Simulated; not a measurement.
A made-up structure of CH2F2Si, singlet:

```json
{"atom": "C1", "x (Å)": "-0.3320", "y (Å)": "1.0295", "z (Å)": "-0.0484"}
{"atom": "Si2", "x (Å)": "0.2424", "y (Å)": "-0.7518", "z (Å)": "0.0354"}
{"atom": "F3", "x (Å)": "1.3826", "y (Å)": "-1.4409", "z (Å)": "1.1904"}
{"atom": "F4", "x (Å)": "-0.2500", "y (Å)": "-2.0715", "z (Å)": "-1.0251"}
{"atom": "H5", "x (Å)": "0.0805", "y (Å)": "1.8499", "z (Å)": "0.7408"}
{"atom": "H6", "x (Å)": "-1.1235", "y (Å)": "1.3848", "z (Å)": "-0.8930"}
```

It is relaxed with PBE-D4/def2-SVP and then PBE0-D4/def2-TZVP. Atoms count as bonded within 1.22 times the sum of their covalent radii (H–H: 0.88 Å). The end point is not checked to be a true minimum.

(1) Does its bonding change? (Judge from chemistry; the calculation decides.)

## Answers

(1) By the calculation: No: no bond forms or breaks.

Where it ends: The first stage lowers the energy by 1.36 eV in 7 steps. It ends as CH₂F₂Si ([CH2][Si]([F])[F]):
C1  (-0.296, 0.919, -0.043)
Si2  (0.216, -0.671, 0.032)
F3  (1.234, -1.286, 1.063)
F4  (-0.223, -1.850, -0.915)
H5  (0.072, 1.652, 0.661)
H6  (-1.003, 1.236, -0.797)
(Å)

Labels in which every atom is bracketed show which atoms are joined, not bond orders.

For scale, one of the runs: PBE0-D4/def2-TZVP relaxation, 142 basis functions, launched by `dft run in.yaml --threads 2 --pin off --events-out ev --progress --plain --max-ram 4352MiB`. The run took about 18 s on 2 CPU threads of an Arm Neoverse V2 (shared host).
